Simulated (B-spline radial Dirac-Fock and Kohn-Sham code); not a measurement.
## Pa³⁺: input and output of one calculation

ΔSCF core binding energies without Breit or QED terms, calculated with a radial B-spline solver. Keys: rel is the Hamiltonian (dirac, or spin-free x2c and nr, where L3 and M5 stand for the whole 2p and 3d shells), method is hf or an exchange,correlation pair (spin-unpolarised, also for the hole states), nuc the nuclear model, radius_factor scales its radius, rmax is the box in bohr, h the logarithmic mesh step, order the B-spline order, points the quadrature points per cell, c_factor scales the speed of light, and damp, ndamp, maxit and tol steer the iteration. The run stops when the commutator error falls below 10·tol·max(1, Z/10), or the numerical noise floor, and the energy has settled to about 1e-8 Ha; the virial ratio is −V/T.

Input (task.json):

```json
{"items": [{"Z": 91, "q": 3, "cfg": [[1, 0, 2], [2, 0, 2], [2, 1, 6], [3, 0, 2], [3, 1, 6], [3, 2, 10], [4, 0, 2], [4, 1, 6], [4, 2, 10], [4, 3, 14], [5, 0, 2], [5, 1, 6], [5, 2, 10], [5, 3, 2], [6, 0, 2], [6, 1, 6]], "A": 231, "rrms": 5.6995, "do": "settings", "holes": ["K", "L3", "M5"],
  "settings": [{"rel": "dirac", "method": "hf", "nuc": "fermi", "radius_factor": 1.0, "rmax": 45.0, "h": 0.3, "order": 8, "points": 10, "c_factor": 1.0, "maxit": 60, "damp": 0.8, "ndamp": 3, "tol": 1e-08}]}]}
```

Command: `python xray2_run.py task.json out`

Ground-state iterations:

```
iter   energy (Ha)        error
   1   -27266.91628861  3.46e+00
   2   -27272.20380404  2.20e-01
   3   -27272.57498915  1.54e-01
   4   -27272.77988979  1.11e-01
   5   -27272.95215240  6.85e-02
   6   -27273.01701133  2.28e-02
   7   -27273.02426320  1.99e-03
   8   -27273.02432213  2.75e-04
   9   -27273.02432334  2.60e-05
  10   -27273.02432336  1.98e-06
  11   -27273.02432336  2.58e-07
```

The ground state converged in 11 iterations, with total energy -27273.02432 Ha, virial ratio 1.82281 and highest orbital energy -29.27 eV. ΔSCF binding energies: K (1s) 113330.7 eV, L3 (2p3/2) 16815.4 eV, M5 (3d5/2) 3477.3 eV.
